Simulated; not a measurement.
A set of 12 reactions (ligand exchange), with CCSD(T)/CBS values in kJ/mol:

```
                                                              reaction      ΔE
                     `BO[SiH2]S[SiH3]` + NH₃ → `N[SiH2]S[SiH3]` + `BO`    38.1
                       `N=C(S)[SiH2]O` + `FBS` → `O[SiH2]SBF` + `N=CS`   -56.3
                               `O[SiH]1BO1` + H₂S → `S[SiH]1BO1` + H₂O    31.0
                         `C/C(O)=C\[SeH]` + PH₃ → `P[SeH]` + `C=C(C)O`   -65.5
               `[F][Ga]([F])[Br]` + CH₃NH₂ → `C[NH][Ga]([F])[F]` + HBr    69.4
       `[SiH3]CC[SiH3]` + `S[SiH2]Cl` → `[SiH3]S[SiH2]Cl` + `CC[SiH3]`   -71.9
    `[F][Sn][O][SiH3]` + `CC(=N)O` → `C/C(O)=N\[SiH3]` + `[OH][Sn][F]`    67.9
                                       `BB1CC1` + H–F → `FB1CC1` + BH₃   -85.4
                      `[OH][Mg][Cl]` + `CNC` → `C[N](C)[Mg][OH]` + HCl   156.8
                          `B[Si](C)(N)F` + HCl → `C[Si](N)(F)Cl` + BH₃  -135.3
`N[Si@H](Cl)/C=C\[Si@@H](N)Cl` + H–F → `N[SiH](F)Cl` + `C=C[SiH](N)Cl`  -146.8
                            `C[SiH2]BN` + H₂Se → `NB[SiH2][SeH]` + CH₄   -77.3
```

Program: an electronic-structure code. Geometries: PBE0-D4/def2-TZVP. ΔE: electronic, gas phase. CCSD(T)/CBS adds triple-zeta CCSD(T) − MP2 to the extrapolated MP2 energy (def2 sets, frozen cores). This one scheme is used for every species. Double bonds are as drawn, so ΔE can hold a change between cis and trans. DFT in def2-TZVPP. B3LYP here is the variant with VWN-RPA as its local correlation; programs differ in this. def2 core potentials past Kr. For Br, Ga, Mg, Se, Sn outer-core shells are correlated without core-valence functions, which leaves a few kJ/mol of doubt a bond. Scalar relativity is left out up to krypton. One conformer a species, not always the lowest.

Q: Give the mean, mean absolute and largest difference (level minus CCSD(T)/CBS, kJ/mol) for: PBE-D4, r2SCAN-D4, ωB97M-V, B2PLYP, r2SCAN, PBE0, B3LYP, HF/def2-TZVPP, MP2/def2-TZVPP, CCSD(T)/def2-TZVPP, MP2/def2-QZVPP, HF/CBS(def2), MP2/CBS(def2), CCSD/CBS(def2). (Best estimate.)

A: Computed: 
```
             level  mean  mean absolute  largest
            PBE-D4   1.7            7.9     18.7
         r2SCAN-D4   0.4            3.5      8.2
           ωB97M-V   0.0            3.7     -8.5
            B2PLYP  -0.9            4.1    -13.7
            r2SCAN   0.0            4.1      8.9
              PBE0   0.2            5.5     10.8
             B3LYP  -0.6            6.2    -20.8
     HF/def2-TZVPP  -1.6           17.4    -42.9
    MP2/def2-TZVPP  -1.2            3.2     -8.8
CCSD(T)/def2-TZVPP   1.3            3.1      6.4
    MP2/def2-QZVPP  -2.0            2.7    -10.5
      HF/CBS(def2)  -1.7           18.0    -46.3
     MP2/CBS(def2)  -2.5            3.0    -11.5
    CCSD/CBS(def2)  -0.1            2.5     -7.3
```

The largest T1 diagnostic in the set is 0.018, for `[OH][Sn][F]` (customary mark 0.02).

CCSD(T)/CBS is a level of theory with its own doubt, and the functionals carry their triple-zeta basis error, so these figures describe this set and don't rank the functionals.

Wall times of runs on species here (2 to 16 atoms): PBE-D4/def2-TZVPP single point (45 runs), 0.2 to 38 s each on 2 to 4 threads, plus one NVIDIA H100 GPU for one of the runs; r2SCAN-D4/def2-TZVPP single point (45 runs), 0.45 to 21 s each on 2 to 4 threads, plus one NVIDIA H100 GPU for one of the runs; wB97M-V/def2-TZVPP single point (45 runs), 0.55 to 42 s each on 2 to 4 threads, plus one NVIDIA H100 GPU for one of the runs; CCSD(T)/def2-QZVPP single point (16 runs), 0.75 s to 3.1 min each on 2 to 4 threads, plus one NVIDIA H100 GPU for 2 of the runs; MP2/def2-QZVPP single point (29 runs), 4.9 to 98 s each on 2 to 4 threads, plus one NVIDIA H100 GPU for one of the runs; PBE0-D4/def2-TZVP vibrational analysis (33 runs), 0.8 s to 11 min each on 2 to 4 threads, plus one NVIDIA H100 GPU for one of the runs. They ran on various AMD EPYC, Arm Neoverse and Intel Xeon processors (where recorded). Some hosts and some GPUs were shared with other jobs. The program was a development build.
